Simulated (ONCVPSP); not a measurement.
## lead (Pb): ONCV pseudisation with Wu-Cohen, fully relativistic reference atom.

* Element: Pb (Z = 82)
* Generator: ONCVPSP 4.0.1
* Type: optimised norm-conserving Vanderbilt (ONCV)
* Functional: Wu-Cohen
* Relativity: fully relativistic
* Frozen core: [Xe] 4f14
* Valence charge: 14
* Reference configuration: 5d10 6s2 6p2
* Partial waves: 6s: rc 1.55 bohr, ncon 4, nbas 8, qcut 4.3 1/bohr, 1 projector; 6p: rc 2.90 bohr, ncon 4, nbas 8, qcut 2.3 1/bohr, 2 projectors, debl 3.9 Ha; 5d: rc 1.60 bohr, ncon 5, nbas 10, qcut 10.8 1/bohr, 3 projectors, debl 0.9 Ha
* Local potential: polynomial inside 1.00 bohr (lpopt 5, dvloc0 6 Ha)
* Core correction: Teter function fitted to the true core (icmod 2), fcfact 0.75

Open shells are filled in proportion to 2j + 1.

All-electron outer shells of the reference configuration (Wu-Cohen, scalar-relativistic, ld1.x):

```
shell  level (eV)  outermost node (bohr)  outermost maximum (bohr)
   4f     -132.91                      –                      0.35
   5p      -85.79                   0.49                      0.88
   5d      -21.12                   0.52                      1.07
   6s      -12.10                   1.01                      1.95
   6p       -3.50                   1.18                      2.63
```

**Question.** Does this generation succeed?

**Answer.** No. ONCVPSP 4.0.1 stopped with "optimize: ERROR ps0norm > uunorm, code will stop": the continuity conditions at rc already need more norm inside rc than the all-electron wave has, so norm conservation cannot be met. It happened in the s channel.

The ONCVPSP run behind this lasted 0.5 s of wall time on one thread (processor not recorded).
